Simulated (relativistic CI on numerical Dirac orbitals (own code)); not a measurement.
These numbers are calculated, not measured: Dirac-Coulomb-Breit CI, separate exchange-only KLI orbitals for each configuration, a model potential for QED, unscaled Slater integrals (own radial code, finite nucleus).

The strongest absorption lines from the ground level of an ion, among the configurations computed and to levels below about 33000 eV (vacuum wavelength in Å, gf): 0.3831 (0.21), 0.4655 (0.12), 0.4759 (0.85), 0.4916 (0.41), 0.5051 (0.27), 0.6466 (2.2), 0.6629 (0.17), 0.7686 (0.25).

(1) Which ion is it?
A. Ra78+
B. Cm86+
C. Rf96+
D. Rf94+

Answers

(1) D. Rf94+ has 10 electrons and the ground level 2s²2p⁶ ¹S0; the strongest line goes to 2s²2p⁵3d ¹P°1. The pattern of lines fixes the number of electrons, and along that sequence the line energies rise steadily with the charge (about as its square where n changes within one kind of shell, about linearly where n is kept but much faster in heavy ions where fine structure, which grows about as Z⁴, sets the gap, and irregularly where shells cross), which fixes Z. Configurations outside the model, such as inner-shell arrays, can give stronger lines. At this charge energies of transitions that change n are usually good to better than 1 %, and those within a shell (Δn = 0) to a few per cent.

LS names give the leading component of a level, which can be under half, so a name can repeat, a term be missing and a line seem to break the LS rules.

Cost: the run behind this needed 1.2 s of wall time on one thread (processor not recorded).
